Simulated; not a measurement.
Program: an electronic-structure code.

Input:

```yaml
crystal:
  lattice:
    - [0.0, 5.43, 5.43]
    - [5.43, 0.0, 5.43]
    - [5.43, 5.43, 0.0]
  atoms:
    - { symbol: Si, position: [0.00409182, -0.01159027, 0.00312135] }
    - { symbol: Si, position: [0.12962989, 0.12053082, 0.12871247] }
    - { symbol: Si, position: [-0.00180594, 0.00074375, 0.49992663] }
    - { symbol: Si, position: [0.12973613, 0.1206878, 0.61969138] }
    - { symbol: Si, position: [0.00424813, 0.50374986, 0.00282493] }
    - { symbol: Si, position: [0.12550059, 0.62500011, 0.12368083] }
    - { symbol: Si, position: [0.00427304, 0.50417489, 0.48716744] }
    - { symbol: Si, position: [0.12976054, 0.62955258, 0.61960436] }
    - { symbol: Si, position: [0.50085199, 0.00053652, -0.00245264] }
    - { symbol: Si, position: [0.62087145, 0.12051287, 0.1287559] }
    - { symbol: Si, position: [0.5009867, 0.0007584, 0.49994749] }
    - { symbol: Si, position: [0.62517492, 0.12502785, 0.62450585] }
    - { symbol: Si, position: [0.48887673, 0.50371337, 0.00291268] }
    - { symbol: Si, position: [0.62094422, 0.62926873, 0.12860498] }
    - { symbol: Si, position: [0.50095364, 0.49805534, 0.49987195] }
    - { symbol: Si, position: [0.620914, 0.6295507, 0.61962643] }
    - { symbol: Ge, position: [0.87550224, 0.37500587, 0.87367167] }
basis:
  ecutwfc: 420.0
kpoints:
  mp_grid: { grid: [2, 2, 2] }
hamiltonian:
  xc: pbe
  dispersion: d3bj
  pseudopotentials: { kind: paw, paw: { folder: soft_1 } }
scf:
  occupations: { method: gaussian, width: 0.05 }
  lower_state_search: "off"
  max_iter: 66
neb:
  images: 5
  f_tol: 0.05
  initial_path: idpp
  max_iterations: 8
  final_atoms:
    - { symbol: Si, position: [0.00015926, -6.031e-05, 0.00020738] }
    - { symbol: Si, position: [0.12438482, 0.12416032, 0.12443202] }
    - { symbol: Si, position: [0.00468736, 0.00448056, 0.49567202] }
    - { symbol: Si, position: [0.12438565, 0.12418698, 0.6274809] }
    - { symbol: Si, position: [0.00470297, 0.49539893, 0.00474725] }
    - { symbol: Si, position: [0.12439311, 0.62724364, 0.12443741] }
    - { symbol: Si, position: [0.00466994, 0.49541557, 0.4956789] }
    - { symbol: Si, position: [0.13674498, 0.62110283, 0.62113714] }
    - { symbol: Si, position: [0.49562313, 0.00448376, 0.00473482] }
    - { symbol: Si, position: [0.62743828, 0.12418736, 0.12443021] }
    - { symbol: Si, position: [0.49564194, 0.00444842, 0.49568876] }
    - { symbol: Si, position: [0.62124875, 0.13645404, 0.62125966] }
    - { symbol: Si, position: [0.49563001, 0.49541362, 0.00471748] }
    - { symbol: Si, position: [0.62110546, 0.6210821, 0.13680799] }
    - { symbol: Si, position: [0.50025522, 0.49989623, 0.50033368] }
    - { symbol: Si, position: [0.62132, 0.62119649, 0.62134106] }
  order_check: true
```

Command:

```bash
$ dft run input.yaml --threads 1 --pin off --max-ram 3072MiB --backend cpu --events-out ev --progress --plain --runs-dir out
```

Task: What happens when this is run?

Result: The program refused the input.

```
Error: invalid value for `neb.final_atoms`: lists 16 atoms but crystal.atoms has 17 — the final endpoint must contain the same atoms in the same order
```

Timing: the PBE-D3(BJ) path search behind this (17 atoms in its input) lasted 0.02 s of wall time on one thread of Intel Xeon at 2.6 GHz (Ice Lake). The host was shared with other jobs. The program was a development build.
